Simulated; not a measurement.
One change: `C[N](C)[Ge][N](C)C` becomes `C[N](C)[Ge][OH]`.

PBE0-D4/def2-TZVP geometries, multiplicity 1. Each molecule was computed in one conformer, which needn't be the lowest.

Scalar relativity is left out up to krypton.

```tsv
property	`C[N](C)[Ge][N](C)C`
HOMO energy (PBE/def2-TZVPP) / eV	-4.65
HOMO–LUMO gap (PBE/def2-TZVPP) / eV	3.05
LUMO energy (B3LYP/def2-TZVPP) / eV	-1.09
HOMO energy (ωB97M-V/def2-TZVPP) / eV	-8.01
HOMO energy (B3LYP/def2-TZVPP) / eV	-5.62
HOMO energy (PBE0/def2-TZVPP) / eV	-5.82
```

Q: What does the change do to each property? (Estimate.)

A: The calculation gave: 
```
                             property  `C[N](C)[Ge][OH]`  shift
    HOMO energy (PBE/def2-TZVPP) / eV              -5.50  -0.85
  HOMO–LUMO gap (PBE/def2-TZVPP) / eV               3.70   0.65
  LUMO energy (B3LYP/def2-TZVPP) / eV              -1.27  -0.18
HOMO energy (ωB97M-V/def2-TZVPP) / eV              -8.97  -0.96
  HOMO energy (B3LYP/def2-TZVPP) / eV              -6.52  -0.90
   HOMO energy (PBE0/def2-TZVPP) / eV              -6.74  -0.92
```

With PBE0 the HOMO falls by 0.92 eV and the LUMO falls by 0.17 eV, so the gap widens by about 0.75 eV. PBE moves the HOMO by -0.85 eV and ωB97M-V by -0.96 eV.

B3LYP here is the variant with VWN-RPA as its local correlation; programs differ in this.

Positive LUMOs are unbound, so they and the gaps depend on the basis.

Wall times of runs on species here (12 to 19 atoms): PBE0-D4/def2-TZVPP single point (2 runs), 3.2 to 8 s each on 2 to 4 threads, plus one NVIDIA H100 GPU for one of the runs; PBE0-D4/def2-TZVP vibrational analysis, 3 min on 4 threads. They ran on AMD EPYC 7R13 or Arm Neoverse V2. The hosts and some GPUs were shared, and the program was a development build.
